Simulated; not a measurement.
Pu84+, 10 electrons, occupied as [Ne] (the NIST ground configuration). Method: non-relativistic Kohn-Sham, LB94 model potential, spin-polarised, spherical densities, point nucleus; relativity is left out, which matters for an element this heavy; computed with a radial shooting solver on a logarithmic mesh with Libxc functionals.

Unscreened Slater integrals over Kohn-Sham orbitals (hartree). They are taken over the spin-up orbitals.

| integral | value |
|---|---|
| F0(2p,2p) | 16.297 |
| F2(2p,2p) | 7.8425 |
| F0(2p,2s) | 14.636 |
| G1(2p,2s) | 8.0712 |
| F0(2p,1s) | 21.913 |
| G1(2p,1s) | 4.3867 |
| F0(2s,2s) | 13.622 |
| F0(2s,1s) | 19.030 |
| G0(2s,1s) | 1.9221 |
| F0(1s,1s) | 58.400 |

Cost: the run behind this needed 0.12 s of wall time on one thread (processor not recorded).
